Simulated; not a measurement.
Reactions of CdClH3OSi, SMILES `[SiH3][O][Cd][Cl]`.

Isolated molecules relaxed with PBE0-D4/def2-TZVP; ΔE leaves out vibrations. CCSD(T)/CBS is the MP2 limit (def2-TZVPP, def2-QZVPP) plus CCSD(T) − MP2 in def2-TZVPP, frozen cores. This one scheme is used for every species, atoms too. DFT in def2-TZVPP. Open shells (•) are unrestricted, without spin–orbit coupling. Spin–orbit coupling would lower the free atoms: a little for Cl, O, Si. def2 core potentials past Kr. For As, Br, Cd, Sb, Sc outer-core shells are correlated without core-valence functions, so the limit isn't a true one: a few kJ/mol of doubt a bond, and 10 to 20 or more in all where bonds break to atoms. Scalar relativity is left out up to krypton. One conformer a species, not always the lowest.

| reaction | ωB97X-V (kcal/mol) | CCSD(T)/CBS(def2) (kcal/mol) |
| --- | --- | --- |
| `[SiH3][O][Cd][Cl]` + `[OH][Sc]([F])[F]` → `[OH][Cd][O][SiH3]` + `[F][Sc]([F])[Cl]` | 18.0 | 18.2 |
| `[SiH3][O][Cd][Cl]` + CH₃OH → `C[O][Cd][Cl]` + silanol | 7.1 | 7.3 |
| `[SiH3][O][Cd][Cl]` + NH₃ → `[NH2][Cd][Cl]` + silanol | 8.5 | 8.2 |
| `[SiH3][O][Cd][Cl]` + `C[CH](N)[SbH2]` → `N[CH]([SiH3])[SbH2]` + `C[O][Cd][Cl]` | 43.3 | 44.9 |
| `[SiH3][O][Cd][Cl]` + `CB(C)O` → `CB(C)O[SiH3]` + `[OH][Cd][Cl]` | 6.1 | 5.6 |
| `[SiH3][O][Cd][Cl]` + HBr → `[Cl][Cd][Br]` + silanol | -28.0 | -28.5 |
| `[SiH3][O][Cd][Cl]` → Cd (atom) + Cl• + 3 H• + O• + Si• | 474.4 | 469.9 |
| `[SiH3][O][Cd][Cl]` + `[CH2]1[NH][AlH]1` → `[SiH3][N]1[CH2][AlH]1` + `[OH][Cd][Cl]` | 8.9 | 8.2 |
| `[SiH3][O][Cd][Cl]` → `[OH][Cd][Cl]` + `[SiH2]` | 84.1 | 81.5 |
| `[SiH3][O][Cd][Cl]` + `[SiH3]C[AsH2]` → `[SiH3]C[AsH][SiH3]` + `[OH][Cd][Cl]` | 19.6 | 18.6 |

Largest T1 diagnostic: 0.017, for `[OH][Sc]([F])[F]`.

Wall times of runs on species here (2 to 14 atoms): PBE0-D4/def2-TZVPP single point (21 runs), 0.25 to 6 s each on 2 to 4 threads; wB97X-V/def2-TZVPP single point (21 runs), 0.7 to 16 s each on 2 to 4 threads; PBE0-D4/def2-TZVP relaxation (21 runs), 1.3 s to 5 min each on 2 to 4 threads; CCSD(T)/def2-TZVPP single point (21 runs), 0.35 s to 7.3 min each on 2 to 4 threads, plus one NVIDIA H100 GPU for one of the runs. They ran on various AMD EPYC and Arm Neoverse processors (where recorded). Some hosts and some GPUs were shared with other jobs. The program was a development build.
